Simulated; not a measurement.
Values are calculated unless marked as measured or tabulated.
Q: Cf51+, 47 electrons, occupied as [Kr] 4d10 4f1. Level of theory: Dirac Kohn-Sham, PBE, spin-unpolarised, spherical densities, point nucleus; open shells are shared between the two j in proportion to 2j + 1 (a radial shooting solver on a logarithmic mesh with Libxc functionals). Some entries of the table are withheld. Estimate them.

orbital      occ.  eigenvalue (eV)  r(max) (bohr)
1s1/2           2        -137951.3            (1)
2s1/2           2        -28415.73        0.04389
2p1/2           2        -27525.31        0.03074
2p3/2           4        -22251.57        0.04050
3s1/2           2        -9131.056         0.1241
3p1/2           2        -8735.270            (2)
3p3/2           4        -7480.204            (3)
3d3/2           4        -6884.519         0.1021
3d5/2           6        -6639.483         0.1070
4s1/2           2              (4)         0.2675
4p1/2           2        -3808.548         0.2621
4p3/2           4        -3414.390         0.2936
4d3/2           4        -3145.137         0.2774
4d5/2           6        -3068.880         0.2856
4f5/2    0.428571        -2745.685         0.2304
4f7/2    0.571429        -2721.951         0.2337
5s1/2           0        -2204.049         0.4912
5p1/2           0              (5)         0.4926
5p3/2           0              (6)         0.5376

A: 
(1) 1s1/2 r(max) (bohr): 0.007182
(2) 3p1/2 r(max) (bohr): 0.1145
(3) 3p3/2 r(max) (bohr): 0.1334
(4) 4s1/2 eigenvalue (eV): -3987.181
(5) 5p1/2 eigenvalue (eV): -2119.015
(6) 5p3/2 eigenvalue (eV): -1957.880

The calculation behind this took 0.12 s on one thread (processor not recorded).
